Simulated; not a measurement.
Reactions of CH4ClFSi, SMILES `C[SiH](F)Cl`.

Gas-phase electronic energies from the program, PBE0-D4/def2-TZVP geometries. CBS: MP2 limit from def2 TZ/QZ plus the TZ coupled-cluster correction, frozen cores. This one scheme is used for every species. DFT in def2-TZVPP. B3LYP here is the variant with VWN-RPA as its local correlation; programs differ in this. For Ge, Se outer-core shells are correlated without core-valence functions, which leaves a few kJ/mol of doubt a bond. Scalar relativity is left out up to krypton. One conformer a species, not always the lowest.

```json
{"reaction": "`C[SiH](F)Cl` + `CN[SiH2]O` → `CN[SiH](C)O` + `F[SiH2]Cl`", "r2SCAN-D4 (kcal/mol)": "1.9", "CCSD/CBS(def2) (kcal/mol)": "1.6", "MP2/CBS(def2) (kcal/mol)": "1.7", "B3LYP-D4 (kcal/mol)": "1.7"}
{"reaction": "`C[SiH](F)Cl` + H₂ → `C[SiH2]Cl` + H–F", "r2SCAN-D4 (kcal/mol)": "32.4", "CCSD/CBS(def2) (kcal/mol)": "29.7", "MP2/CBS(def2) (kcal/mol)": "31.1", "B3LYP-D4 (kcal/mol)": "31.0"}
{"reaction": "`C[SiH](F)Cl` + H–F → `F[SiH](F)Cl` + CH₄", "r2SCAN-D4 (kcal/mol)": "-35.6", "CCSD/CBS(def2) (kcal/mol)": "-34.6", "MP2/CBS(def2) (kcal/mol)": "-33.9", "B3LYP-D4 (kcal/mol)": "-35.2"}
{"reaction": "`C[SiH](F)Cl` + `N[SiH](Cl)Cl` → `C[SiH](F)N[SiH](Cl)Cl` + HCl", "r2SCAN-D4 (kcal/mol)": "8.5", "CCSD/CBS(def2) (kcal/mol)": "7.4", "MP2/CBS(def2) (kcal/mol)": "7.8", "B3LYP-D4 (kcal/mol)": "7.0"}
{"reaction": "`C[SiH](F)Cl` + CH₃OH → `CO[SiH](C)Cl` + H–F", "r2SCAN-D4 (kcal/mol)": "9.9", "CCSD/CBS(def2) (kcal/mol)": "8.9", "MP2/CBS(def2) (kcal/mol)": "7.6", "B3LYP-D4 (kcal/mol)": "8.9"}
{"reaction": "`C[SiH](F)Cl` → `F[Si]Cl` + CH₄", "r2SCAN-D4 (kcal/mol)": "39.3", "CCSD/CBS(def2) (kcal/mol)": "37.0", "MP2/CBS(def2) (kcal/mol)": "40.2", "B3LYP-D4 (kcal/mol)": "33.1"}
{"reaction": "`C[SiH](F)Cl` + `C=NB[SeH]` → `C[Si](F)(Cl)[SeH]` + `BN=C`", "r2SCAN-D4 (kcal/mol)": "-2.3", "CCSD/CBS(def2) (kcal/mol)": "-1.8", "MP2/CBS(def2) (kcal/mol)": "-2.0", "B3LYP-D4 (kcal/mol)": "-2.5"}
{"reaction": "`C[SiH](F)Cl` + `[SH][GeH3]` → `F[SiH](Cl)[S][GeH3]` + CH₄", "r2SCAN-D4 (kcal/mol)": "-15.9", "CCSD/CBS(def2) (kcal/mol)": "-15.0", "MP2/CBS(def2) (kcal/mol)": "-17.5", "B3LYP-D4 (kcal/mol)": "-15.7"}
{"reaction": "`C[SiH](F)Cl` + `C=C[N]([GeH3])[SiH2]Cl` → `F[SiH](Cl)[GeH3]` + `C=CN(C)[SiH2]Cl`", "r2SCAN-D4 (kcal/mol)": "17.6", "CCSD/CBS(def2) (kcal/mol)": "19.5", "MP2/CBS(def2) (kcal/mol)": "21.4", "B3LYP-D4 (kcal/mol)": "17.2"}
{"reaction": "`C[SiH](F)Cl` + `CC#[C][GeH3]` → `F[SiH](Cl)C#[C][GeH3]` + `CC`", "r2SCAN-D4 (kcal/mol)": "1.4", "CCSD/CBS(def2) (kcal/mol)": "-0.1", "MP2/CBS(def2) (kcal/mol)": "-0.3", "B3LYP-D4 (kcal/mol)": "0.5"}
```

Question: Give the CCSD(T)/CBS values in the same order. (Estimate.)

Answer: the program gave: 1.6, 30.1, -34.0, 7.0, 8.4, 36.8, -2.0, -15.8, 19.6, -0.3 kcal/mol.

Largest T1 diagnostic: 0.016, for `BN=C`.

Wall-clock times of runs on species here (2 to 14 atoms): PBE0-D4/def2-TZVPP single point (26 runs), 0.05 to 10 s each on 2 to 4 threads, plus one NVIDIA H100 GPU for 2 of the runs; B3LYP-D4/def2-TZVPP single point (26 runs), 0.1 to 17 s each on 2 to 4 threads, plus one NVIDIA H100 GPU for 2 of the runs; CCSD(T)/def2-TZVPP single point (26 runs), 0.1 s to 7.1 min each on 2 to 4 threads, plus one NVIDIA H100 GPU for 5 of the runs; PBE0-D4/def2-TZVP vibrational analysis (23 runs), 0.15 s to 5.4 min each on 2 to 4 threads, plus one NVIDIA H100 GPU for 2 of the runs. They ran on various AMD EPYC and Arm Neoverse processors (where recorded). Some hosts and some GPUs were shared, and the program was a development build.
